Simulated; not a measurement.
`[BH2][GaH][O]C` + `[OH][Al]1[CH2][NH]1` → `[BH2][Al]1[CH2][NH]1` + `C[O][GaH][OH]`  (redistribution)

Calculated with an electronic-structure code (gas phase, PBE0-D4/def2-TZVP geometries, no zero-point term in ΔE). CCSD(T)/CBS adds triple-zeta CCSD(T) − MP2 to the extrapolated MP2 energy (def2 sets, frozen cores). Functionals use def2-TZVPP. B3LYP here is the variant with VWN-RPA as its local correlation; programs differ in this. For Ga outer-core shells are correlated without core-valence functions, which leaves a few kJ/mol of doubt a bond. Scalar relativity is left out up to krypton. One conformer a species, not always the lowest.

**Question.** Is it downhill or uphill in electronic energy at CCSD(T)/CBS, and by how much? (Best estimate.)

**Answer.** Computed: Uphill: ΔE = +66.2 kJ/mol.

**Question.** What do these levels give: revPBE-D4, BLYP-D4, PBE0, B3LYP, MP2/def2-SVP, CCSD(T)/def2-SVP? (An estimate is asked.)

**Answer.** The program gave: revPBE-D4 51.9, BLYP-D4 58.9, PBE0 59.0, B3LYP 64.1, MP2/def2-SVP 50.6, CCSD(T)/def2-SVP 46.4 kJ/mol.

Largest T1 diagnostic among the species: 0.016.

From PBE to PBE0 (25 % exact exchange), in def2-TZVPP and without D4, ΔE moves by +7.1 kJ/mol. At CCSD(T), def2-SVP lies −19.8 kJ/mol from the extrapolated value and def2-TZVPP −4.7 kJ/mol. Leaving LDA and LC-ωPBE aside and taking each functional with its dispersion term where it has one, the values, not all of them listed here, spread over 16.6 kJ/mol, from revPBE-D4 to BHLYP-D4.

Wall times of runs on species here (8 to 10 atoms): revPBE-D4/def2-TZVPP single point (4 runs), 1.6 to 2.8 s each on 2 to 4 threads; PBE0-D4/def2-TZVP vibrational analysis (4 runs), 87 s to 2.4 min each on 2 to 4 threads, plus one NVIDIA H100 GPU for one of the runs. They ran on various AMD EPYC and Arm Neoverse processors. The hosts and some GPUs were shared with other jobs. The program was a development build.
